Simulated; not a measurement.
Results of a calculation; reference values are marked as such.
Task: Es XLIV, 56 electrons, occupied as [Kr] 4d10 4f10. Level of theory: scalar-relativistic Kohn-Sham, BLYP, spin-polarised, spherical densities, finite nucleus; open shells are filled with parallel spins first (spin-orbit coupling, left out, can overturn this in heavy ions); Fermi nuclear charge, rms radius 5.85 fm (estimated from 0.836 A^(1/3) + 0.57 fm) (a radial shooting solver on a logarithmic mesh with Libxc functionals). Some entries of the table are withheld. Estimate them.

orbital,occ.,eigenvalue (eV),r(max) (bohr)
1s down,1,-140717.8,0.007065
1s up,1,-140717.8,0.007065
2s up,1,-28453.59,0.04296
2s down,1,-28453.35,0.04296
2p up,3,-23309.40,0.03755
2p down,3,-23309.16,0.03755
3s up,1,-8580.489,0.1221
3s down,1,-8574.304,0.1221
3p up,3,-7172.788,0.1267
3p down,3,-7166.035,0.1266
3d up,5,-6092.552,0.1039
3d down,5,-6087.264,0.1038
4s up,1,-3405.816,0.2677
4s down,1,-3396.764,0.2677
4p up,3,(1),0.2879
4p down,3,(2),0.2880
4d up,5,-2510.249,0.2875
4d down,5,-2502.054,0.2877
4f up,7,-2102.992,0.2411
4f down,3,-2093.342,0.2415

Result: 
(1) 4p up eigenvalue (eV): -2929.857
(2) 4p down eigenvalue (eV): -2921.587

Run time: the calculation behind this needed 0.3 s of wall time on one thread (processor not recorded).
